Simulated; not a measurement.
All-electron atom: the americium ion Am3+ in [Rn] 5f6 (the NIST ground configuration). All-electron calculation, Dirac Kohn-Sham, PBEsol, spin-unpolarised, spherical densities, finite nucleus; open shells fill j = l - 1/2 first; Fermi nuclear charge, rms radius 5.9048 fm. Program: a radial shooting solver on a logarithmic mesh with Libxc functionals.

Normalised radial functions P(r) = r R(r) (large component), r in bohr:

r,5d3/2,5f5/2,5f7/2
0.001529,0.0002,0.0000,0.0000
0.002072,0.0004,0.0000,0.0000
0.002831,0.0009,0.0000,0.0000
0.003836,0.0017,0.0000,0.0000
0.005199,0.0035,0.0000,0.0000
0.007047,0.0071,0.0001,0.0000
0.00955,0.0145,0.0002,0.0001
0.01294,0.0291,0.0005,0.0003
0.01754,0.0574,0.0013,0.0010
0.02377,0.1087,0.0036,0.0030
0.03222,0.1939,0.0095,0.0082
0.04367,0.3163,0.0241,0.0214
0.05918,0.4511,0.0568,0.0518
0.08085,0.5191,0.1245,0.1156
0.1096,0.3850,0.2354,0.2223
0.1485,-0.0240,0.3773,0.3617
0.2013,-0.5418,0.4820,0.4699
0.2727,-0.7199,0.4311,0.4309
0.3696,-0.2138,0.1374,0.1547
0.501,0.7016,-0.3398,-0.3090
0.679,1.2773,-0.7807,-0.7500
0.9202,1.1209,-0.9624,-0.9458
1.247,0.5924,-0.8557,-0.8576
1.704,0.1845,-0.5895,-0.6044
2.309,0.0334,-0.3239,-0.3413
3.129,0.0029,-0.1343,-0.1466
4.241,0.0001,-0.0383,-0.0438
5.748,0.0000,-0.0063,-0.0077
7.79,0.0000,-0.0005,-0.0006

5d3/2: eigenvalue -144.15 eV, 2 radial nodes at r = 0.146, 0.398 bohr, <r> = 0.808 bohr, 90 % of the charge inside 1.17 bohr. 5f5/2: eigenvalue -29.706 eV, 1 radial node at r = 0.407 bohr, <r> = 1.24 bohr, 90 % of the charge inside 1.97 bohr. 5f7/2 (empty): eigenvalue -28.440 eV, 1 radial node at r = 0.413 bohr, <r> = 1.27 bohr, 90 % of the charge inside 2.03 bohr.

The run behind this took 0.22 s on one thread (processor not recorded).
